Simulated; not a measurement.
Ds22+, 88 electrons, occupied as [Xe] 4f14 5d(3/2: 4, 5/2: 5) 5f(5/2: 6, 7/2: 3) 6s2 (not the ground configuration).

All-electron calculation, Dirac Kohn-Sham, relativistic LDA (MacDonald-Vosko exchange, VWN5 correlation), spin-unpolarised, spherical densities, finite nucleus; Fermi nuclear charge, rms radius 6.05 fm (estimated from 0.836 A^(1/3) + 0.57 fm). Program: a radial shooting solver on a logarithmic mesh with Libxc functionals.

Energy parts (hartree):
total: -44720.6222
kinetic: 62204.1911
electron-nucleus: -120797.9747
Hartree: 14367.4829
exchange-correlation: -494.3215

Orbitals (lengths in bohr, moments of r in powers of bohr):
orbital,occ.,eigenvalue (hartree),<r^4>,<r>
1s1/2,2,-6654.680,7.177e-08,0.01024
2s1/2,2,-1355.667,8.721e-06,0.04198
2p1/2,2,-1320.210,4.599e-06,0.03278
2p3/2,4,-967.6685,0.00001290,0.04572
3s1/2,2,-375.4271,0.0003120,0.1108
3p1/2,2,-358.2616,0.0002526,0.1026
3p3/2,4,-273.2076,0.0005309,0.1256
3d3/2,4,-246.4352,0.0003196,0.1071
3d5/2,6,-231.4254,0.0003870,0.1134
4s1/2,2,-119.2968,0.005850,0.2375
4p1/2,2,-110.9518,0.005646,0.2330
4p3/2,4,-86.78784,0.01070,0.2752
4d3/2,4,-73.79348,0.01014,0.2664
4d5/2,6,-69.77158,0.01185,0.2777
4f5/2,6,-52.62077,0.009722,0.2566
4f7/2,8,-51.43627,0.01045,0.2619
5s1/2,2,-43.62129,0.08211,0.4669
5p1/2,2,-39.89396,0.08912,0.4741
5p3/2,4,-32.78415,0.1611,0.5515
5d3/2,4,-27.26207,0.2006,0.5766
5d5/2,5,-26.17844,0.2307,0.5979
6s1/2,2,-20.39104,0.9225,0.8664
5f5/2,6,-19.47500,0.3509,0.6522
5f7/2,3,-19.21375,0.3718,0.6623

The highest occupied level is 5f7/2 at -522.83 eV. The density falls to 0.001 e/bohr^3 at r = 1.77 bohr. The electron density at the nucleus is 2.852e+07 e/bohr^3.

Run time: the calculation behind this took 0.13 s of wall time on one thread (processor not recorded).
